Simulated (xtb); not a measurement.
Someone meant to run GFN2-xTB with ALPB(water) (xtb) on Cl₂Ge (SMILES [Cl][Ge][Cl]), singlet, geometry from GFN2-xTB.

The xtb input:
```
$ xtb mol.xyz --gfn 2 --chrg 0 --uhf 0 --alpb water --json

# file mol.xyz
3
Ge   -0.00059285   -0.00984996    0.71845420
Cl    1.03004534    1.30072876   -0.65763687
Cl   -1.02892939   -1.28218766   -0.69474750
```

Output, abridged:

```
########################################################################
[ERROR] Program stopped due to fatal error
-2- reading geometry input 'mol.xyz' failed
-1- Error: Atom number missmatch in xyz file
 --> mol.xyz:1:1
  |
1 | 3
  | ^ found 2 atoms in input
  |
########################################################################
```

### Question
Diagnose this run.

### Answer
The XYZ file lacks its comment line. The program stops before any SCF cycle: `-1- Error: Atom number missmatch in xyz file`. Mend: add the second line.
```diff
 3
+
```
The mended run converges to -11.17139 Eh.
